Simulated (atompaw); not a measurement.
## Pseudopotential generation for chromium: PAW (atompaw), PBEsol, scalar-relativistic.

| Item | Value |
| --- | --- |
| Element | chromium |
| Generator | atompaw 4.2.0.5 |
| Type | PAW |
| Functional | PBEsol |
| Relativity | scalar-relativistic |
| Frozen core | [Ar] |
| Valence charge | 6 |
| Reference configuration | 3d5 4s1 4p0 |
| Partial waves | 4s (bound); 4s channel at 2.5 Ry; 4p (bound, empty); 4p channel at 0.45 Ry; 3d (bound); 3d channel at 3.05 Ry |
| Local potential | troulliermartins scheme with l = 3 at 0 Ry, radius 2.35 bohr |
| Core correction | smooth core density matched at 2.40 bohr |
| Augmentation charge | sinc compensation charge, radius 2.60 bohr; PAW radius 3.00 bohr; waves and projectors: bloechl |

All-electron outer shells of the reference configuration (PBEsol, scalar-relativistic, ld1.x):

```
shell  level (eV)  outermost node (bohr)  outermost maximum (bohr)
   3s      -73.77                   0.36                      0.78
   3p      -45.34                   0.33                      0.80
   4s       -4.02                   1.12                      2.74
   3d       -2.93                      –                      0.84
   4p       -0.95                   1.25                      3.89
```

Question: Is a potential produced?

Answer: No. atompaw 4.2.0.5 stopped with "atompaw: terminating projector 1000": the iteration for the Blöchl projector did not settle.

The atompaw run behind this lasted 3.5 s of wall time on one thread (processor not recorded).
